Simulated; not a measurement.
Results of a calculation; reference values are marked as such.
Ba+, configuration [Kr] 4d10 5s2 5p5 6s1 5d1 (not the ground configuration).

Level of theory: scalar-relativistic Kohn-Sham, PBE, spin-polarised, spherical densities, point nucleus; open shells are filled with parallel spins first (spin-orbit coupling, left out, can overturn this in heavy ions) (a radial shooting solver on a logarithmic mesh with Libxc functionals).

Energy parts (eV):
total: -221357.95
kinetic: 233690.46
electron-nucleus: -535169.17
Hartree: 85487.37
exchange-correlation: -5366.61

Orbitals (lengths in bohr, moments of r in powers of bohr):
orbital  occ.  eigenvalue (eV)      <r^2>
1s up       1        -37269.41  0.0008883
1s down     1        -37269.35  0.0008883
2s up       1        -5898.195    0.01421
2s down     1        -5898.133    0.01421
2p up       3        -5289.735    0.01129
2p down     3        -5289.661    0.01129
3s up       1        -1251.957    0.09738
3s down     1        -1251.889    0.09738
3p up       3        -1056.916    0.09745
3p down     3        -1056.840    0.09744
3d up       5        -773.7229    0.08388
3d down     5        -773.6402    0.08388
4s up       1        -252.6468     0.5122
4s down     1        -252.4787     0.5121
4p up       3        -189.7284     0.5819
4p down     3        -189.5609     0.5815
4d up       5         -98.3836     0.7432
4d down     5         -98.1710     0.7405
5s up       1         -41.9517      2.967
5s down     1         -40.7421      2.935
5p up       3         -26.7532      4.026
5p down     2         -25.3644      3.988
5d up       1          -8.7179      9.662
5d down     0          -7.1977      9.683
6s up       1          -8.5603      18.81
6p up       0          -5.6042      28.88

The highest occupied level is 6s up at -8.560 eV. Summed over all electrons, <r^2> = 68.08 bohr^2, which gives a Langevin (diamagnetic) susceptibility term of -53.9 x 10^-6 cm^3/mol.

Run time: the run behind this took 0.26 s of wall time on one thread of AMD EPYC 7R43. The host was shared with other jobs.
